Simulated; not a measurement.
U+, 91 electrons, occupied as [Rn] 5f2 7s2 7p1 (not the ground configuration).

All-electron calculation, Dirac Kohn-Sham, BLYP, spin-unpolarised, spherical densities, point nucleus; open shells fill j = l - 1/2 first. Program: a radial shooting solver on a logarithmic mesh with Libxc functionals.

Energy parts (eV):
part                       energy
total                  -764199.23
kinetic                 938013.04
electron-nucleus      -1972859.22
Hartree                 283692.51
exchange-correlation    -13045.55

Orbitals (lengths in bohr, moments of r in powers of bohr):
\begin{tabular}{lrrr}
orbital & occ. & eigenvalue (eV) & <1/r> \\ \hline
1s1/2 & 2 & -115858.6 & 123.1 \\
2s1/2 & 2 & -21648.36 & 31.09 \\
2p1/2 & 2 & -20870.05 & 30.97 \\
2p3/2 & 4 & -17039.33 & 22.79 \\
3s1/2 & 2 & -5474.859 & 11.30 \\
3p1/2 & 2 & -5122.334 & 11.19 \\
3p3/2 & 4 & -4239.680 & 9.030 \\
3d3/2 & 4 & -3683.664 & 8.934 \\
3d5/2 & 6 & -3504.708 & 8.498 \\
4s1/2 & 2 & -1405.266 & 4.842 \\
4p1/2 & 2 & -1246.706 & 4.726 \\
4p3/2 & 4 & -1016.561 & 3.982 \\
4d3/2 & 4 & -764.6988 & 3.802 \\
4d5/2 & 6 & -722.4074 & 3.649 \\
4f5/2 & 6 & -391.4654 & 3.382 \\
4f7/2 & 8 & -380.4487 & 3.325 \\
5s1/2 & 2 & -323.1210 & 2.147 \\
5p1/2 & 2 & -261.6365 & 2.034 \\
5p3/2 & 4 & -207.0712 & 1.759 \\
5d3/2 & 4 & -117.2330 & 1.538 \\
5d5/2 & 6 & -109.1165 & 1.481 \\
5f5/2 & 2 & -16.3360 & 0.9742 \\
5f7/2 & 0 & -15.3996 & 0.9518 \\
6s1/2 & 2 & -60.1549 & 0.9189 \\
6p1/2 & 2 & -41.9299 & 0.8194 \\
6p3/2 & 4 & -32.3540 & 0.7080 \\
7s1/2 & 2 & -11.4571 & 0.3636 \\
7p1/2 & 1 & -7.5986 & 0.3013 \\
7p3/2 & 0 & -6.3479 & 0.2658 \\
\end{tabular}

The highest occupied level is 7p1/2 at -7.599 eV. The configuration is held as typed, so some empty levels lie below it. Summed over all electrons, <r^2> = 95.22 bohr^2, which gives a Langevin (diamagnetic) susceptibility term of -75.4 x 10^-6 cm^3/mol. The density falls to 0.001 e/bohr^3 at r = 5.27 bohr.

Time and hardware: the calculation behind this took 0.29 s of wall time on one thread (processor not recorded).
